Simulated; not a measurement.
Nudged elastic band run: H3InO2

Input file:

```yaml
crystal:
  periodic: [false, false, false]
  atoms:
    - { symbol: O, position_ang: [-1.050967, -1.079043, 0.453211] }
    - { symbol: In, position_ang: [0.010747, 0.325222, -0.495799] }
    - { symbol: O, position_ang: [1.6275, 0.731464, 0.591903] }
    - { symbol: H, position_ang: [-1.856429, -1.329387, -0.012419] }
    - { symbol: H, position_ang: [-0.338027, 1.092062, -1.976949] }
    - { symbol: H, position_ang: [1.649276, 0.195682, 1.393853] }
basis:
  gaussian: { orbitals: def2-SVP }
hamiltonian:
  xc: pbe0
  dispersion: d4
neb:
  order_check: false
  images: 9
  f_tol: 0.05
  max_iterations: 60
  final_atoms:
    - { symbol: O, position_ang: [-1.57545845, -1.00949423, -0.18911641] }
    - { symbol: In, position_ang: [-0.08891686, 0.27225635, -0.5205654] }
    - { symbol: O, position_ang: [1.20158327, 0.14452385, 1.00193463] }
    - { symbol: H, position_ang: [-1.44428717, -1.48532835, 0.63972015] }
    - { symbol: H, position_ang: [-0.00487505, 1.27366154, -1.89683821] }
    - { symbol: H, position_ang: [1.95405426, 0.74038083, 0.91866525] }
  initial_path:
    images:
      - { positions_ang: [[-1.050967, -1.079043, 0.453211], [0.010747, 0.325222, -0.495799], [1.6275, 0.731464, 0.591903], [-1.856429, -1.329387, -0.012419], [-0.338027, 1.092062, -1.976949], [1.649276, 0.195682, 1.393853]] }
      - { positions_ang: [[-1.10602135, -1.15237992, 0.36793927], [0.09698074, 0.23095766, -0.55300296], [1.58084226, 0.60715543, 0.57792654], [-1.68890969, -1.21993811, 0.14085208], [-0.31960986, 1.16961033, -1.89725694], [1.47881791, 0.30059461, 1.31734201]] }
      - { positions_ang: [[-1.16107571, -1.22571685, 0.28266754], [0.18321448, 0.13669331, -0.61020691], [1.53418452, 0.48284686, 0.56395008], [-1.52139039, -1.11048921, 0.29412315], [-0.30119273, 1.24715866, -1.81756488], [1.30835982, 0.40550722, 1.24083102]] }
      - { positions_ang: [[-1.21613006, -1.29905377, 0.19739582], [0.26944821, 0.04242897, -0.66741087], [1.48752678, 0.35853829, 0.54997361], [-1.35387108, -1.00104032, 0.44739423], [-0.28277559, 1.324707, -1.73787282], [1.13790174, 0.51041984, 1.16432003]] }
      - { positions_ang: [[-1.27118441, -1.3723907, 0.11212409], [0.35568195, -0.05183538, -0.72461483], [1.44086905, 0.23422972, 0.53599715], [-1.18635178, -0.89159142, 0.60066531], [-0.26435846, 1.40225533, -1.65818076], [0.96744365, 0.61533245, 1.08780903]] }
      - { positions_ang: [[-1.32623877, -1.44572762, 0.02685236], [0.44191569, -0.14609972, -0.78181878], [1.39421131, 0.10992115, 0.52202069], [-1.01883247, -0.78214253, 0.75393639], [-0.24594132, 1.47980366, -1.5784887], [0.79698556, 0.72024506, 1.01129804]] }
      - { positions_ang: [[-1.3760827, -1.35848094, -0.01634139], [0.33574918, -0.06242851, -0.72956811], [1.3556857, 0.11684169, 0.61800348], [-1.10392341, -0.92277969, 0.73109314], [-0.19772807, 1.43857524, -1.6421586], [1.0283993, 0.72427221, 0.99277148]] }
      - { positions_ang: [[-1.42592664, -1.27123426, -0.05953515], [0.22958267, 0.02124271, -0.67731743], [1.31716009, 0.12376223, 0.71398627], [-1.18901435, -1.06341686, 0.70824989], [-0.14951481, 1.39734681, -1.7058285], [1.25981304, 0.72829937, 0.97424492]] }
      - { positions_ang: [[-1.47577058, -1.18398758, -0.1027289], [0.12341616, 0.10491392, -0.62506676], [1.27863448, 0.13068277, 0.80996906], [-1.27410529, -1.20405402, 0.68540664], [-0.10130156, 1.35611839, -1.76949841], [1.49122678, 0.73232652, 0.95571837]] }
      - { positions_ang: [[-1.52561451, -1.09674091, -0.14592266], [0.01724965, 0.18858514, -0.57281608], [1.24010888, 0.13760331, 0.90595185], [-1.35919623, -1.34469118, 0.66256339], [-0.0530883, 1.31488997, -1.83316831], [1.72264052, 0.73635368, 0.93719181]] }
      - { positions_ang: [[-1.57545845, -1.00949423, -0.18911641], [-0.08891686, 0.27225635, -0.5205654], [1.20158327, 0.14452385, 1.00193463], [-1.44428717, -1.48532835, 0.63972015], [-0.00487505, 1.27366154, -1.89683821], [1.95405426, 0.74038083, 0.91866525]] }
```

Launched with:

```bash
$ dft run input.yaml --threads 1 --pin off --max-ram 2048MiB --backend cpu --events-out ev --progress --plain --runs-dir out
```

Output, in part (warnings, iteration lines, the closing report on the highest movable image, with atoms numbered from 0):

```
NEB end point (image 0): max|allowed force component| = 2.797e-3 eV/Å (the criterion of neb.relax_end_points is 1.000e-2)
NEB end point (image 10): max|allowed force component| = 1.431e-3 eV/Å (the criterion of neb.relax_end_points is 1.000e-2)
NEB iter   1: max|band force component| = 3.889e2 eV/Å  barrier→ = 59.7666 eV  barrier← = 59.7666 eV  Δτ_max = 0.1951 Å  (277 SCF iters)
NEB iter   2: max|band force component| = 6.084e1 eV/Å  barrier→ = 11.0713 eV  barrier← = 11.0713 eV  Δτ_max = 0.2000 Å  (274 SCF iters)
NEB iter   3: max|band force component| = 3.885e1 eV/Å  barrier→ = 6.2217 eV  barrier← = 6.2217 eV  Δτ_max = 0.1874 Å  (256 SCF iters)
NEB iter   4: max|band force component| = 1.621e1 eV/Å  barrier→ = 2.0721 eV  barrier← = 2.0721 eV  Δτ_max = 0.1870 Å  (255 SCF iters)
NEB iter   5: max|band force component| = 1.103e1 eV/Å  barrier→ = 1.2542 eV  barrier← = 1.2542 eV  Δτ_max = 0.1916 Å  (258 SCF iters)
NEB iter   6: max|band force component| = 7.743e0 eV/Å  barrier→ = 0.9331 eV  barrier← = 0.9331 eV  Δτ_max = 0.2000 Å  (253 SCF iters)
NEB iter   7: max|band force component| = 4.926e0 eV/Å  barrier→ = 1.4062 eV  barrier← = 1.4062 eV  Δτ_max = 0.1011 Å  (256 SCF iters)
NEB iter   8: max|band force component| = 2.802e0 eV/Å  barrier→ = 0.4163 eV  barrier← = 0.4163 eV  Δτ_max = 0.1041 Å  (241 SCF iters)
NEB iter   9: max|band force component| = 1.654e0 eV/Å  barrier→ = 0.1899 eV  barrier← = 0.1899 eV  Δτ_max = 0.0852 Å  (234 SCF iters)
NEB iter  10: max|band force component| = 6.236e-1 eV/Å  barrier→ = 0.1235 eV  barrier← = 0.1235 eV  Δτ_max = 0.0865 Å  (235 SCF iters)
NEB iter  11: max|band force component| = 3.262e-1 eV/Å  barrier→ = 0.1127 eV  barrier← = 0.1127 eV  CI = image 2  Δτ_max = 0.0954 Å  (214 SCF iters)
NEB iter  12: max|band force component| = 1.043e-1 eV/Å  barrier→ = 0.1214 eV  barrier← = 0.1214 eV  CI = image 2  Δτ_max = 0.0404 Å  (240 SCF iters)
NEB iter  13: max|band force component| = 4.386e-2 eV/Å  barrier→ = 0.1219 eV  barrier← = 0.1219 eV  CI = image 2  Δτ_max = 0.0000 Å  (457 SCF iters)
Total energy: -9309.09342250 eV, -342.1028733465 hartree
Atom 0 at    -1.016386    -1.311251     0.005637 Å, force    -0.011145     0.017479     0.013399 eV/Å
Atom 1 at     0.004558     0.304147    -0.607352 Å, force     0.020758    -0.005194     0.007785 eV/Å
Atom 2 at     1.497134     0.755724     0.640963 Å, force    -0.017179     0.000321     0.001940 eV/Å
Atom 3 at    -1.754503    -1.114380     0.593032 Å, force     0.003960    -0.012652    -0.009021 eV/Å
Atom 4 at    -0.230249     1.162765    -2.059992 Å, force     0.000408     0.000287     0.000655 eV/Å
Atom 5 at     1.541546     0.138995     1.381512 Å, force     0.003199    -0.000242    -0.014759 eV/Å
Dipole moment:    -0.312901     0.113197     0.042200 e Å
```

It converged. The profile has 2 maxima (images 2, 7) with wells between them (image 5): this band takes more than one step, which may be the mechanism or a detour left from its start path. A vibrational analysis at the climbing image gives one clearly imaginary mode, 287i cm⁻¹: a first-order saddle point.

Final band (atoms are numbered from 1 in the order of the input):

| image | path coordinate (Å) | energy (eV) | dihedral H4–O1–In2–O3 (°) |
| --- | --- | --- | --- |
| 0 | 0.00 | 0.000 | 180 |
| 1 | 0.46 | 0.060 | 137 |
| 2 | 0.92 | 0.122 | 89 |
| 3 | 1.26 | 0.089 | 53 |
| 4 | 1.61 | 0.037 | 19 |
| 5 | 1.95 | 0.028 | -6 |
| 6 | 2.29 | 0.070 | -7 |
| 7 | 2.64 | 0.118 | -3 |
| 8 | 2.98 | 0.103 | 1 |
| 9 | 3.33 | 0.037 | 2 |
| 10 | 3.67 | 0.000 | 0 |

The run took 4.9 min on 1 thread of Arm Neoverse V1 (shared host), peak memory 0.24 GiB.
